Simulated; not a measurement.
Someone meant to run MP2/STO-3G on C$_{2}$F$_{4}$, charge +1, doublet, at a GFN2-xTB geometry (a state made from the parent by changing its charge; the spin is typed, not shown lowest).

Here is a job for the program.
Input:
```yaml
crystal:
  periodic: [false, false, false]
  atoms:
    - {symbol: F, position_ang: [-1.35271688, 0.00082784, 1.12268403]}
    - {symbol: C, position_ang: [-0.70852094, -0.02613901, 0.02292277]}
    - {symbol: F, position_ang: [-1.41862743, -0.10306927, -1.03302276]}
    - {symbol: C, position_ang: [0.70852094, 0.02613901, -0.02292277]}
    - {symbol: F, position_ang: [1.35271688, -0.00082784, -1.12268403]}
    - {symbol: F, position_ang: [1.41862743, 0.10306927, 1.03302276]}
basis:
  gaussian:
    orbitals: STO-3G
total_charge: 1
magnetization: {spin_polarized: true, initial_magnetization: 3}
correlation: {method: mp2}
```

Output, abridged:

```
Functional definition: HF
445 factors; integrals over basis functions are off by at most 3.2e-5 eV
mean field evaluation 1: about -12686.2953 eV, gradient 2.3e1 eV
mean field evaluation 2: about -12686.5901 eV, gradient 2.3e1 eV
mean field evaluation 4: about -12690.0468 eV, gradient 2.2e0 eV
mean field evaluation 8: about -12690.1312 eV, gradient 3.3e-5 eV
mean field evaluation 16: about -12690.1288 eV, gradient 1.1e-1 eV
mean field evaluation 32: about -12690.5147 eV, gradient 2.0e-6 eV
mean field evaluation 64: about -12690.5049 eV, gradient 7.9e-1 eV
mean field evaluation 96: about -12690.1279 eV, gradient 5.0e-2 eV
mean field -12690.51469559 eV, -466.3678131230 hartree, gradient 2.0e-6 eV, S^2 3.760908; 12 other end points of the search recorded, 0 dependent functions left out
6 core orbitals not correlated
reference -12690.51469559 eV, -466.3678131230 hartree; 19, 16 occupied and 5, 8 virtual orbitals, 445 factors
second order -3.92482748 eV of doubles, -0.00000000 eV of singles
Total energy: -12694.43952307 eV, -466.5120478727 hartree
```

**Question.** Diagnose this run.

**Answer.** 3 unpaired electrons were typed, another state of the same parity. The run ends without an error, but with the wrong result: -466.51205 Eh against -466.85062 Eh for the correct input (212.5 kcal/mol). Signs: <S^2> 3.76 in place of 0.75. Mend: 1.
```diff
 total_charge: 1
-magnetization: {spin_polarized: true, initial_magnetization: 3}
+magnetization: {spin_polarized: true, initial_magnetization: 1}
 correlation: {method: mp2}
```
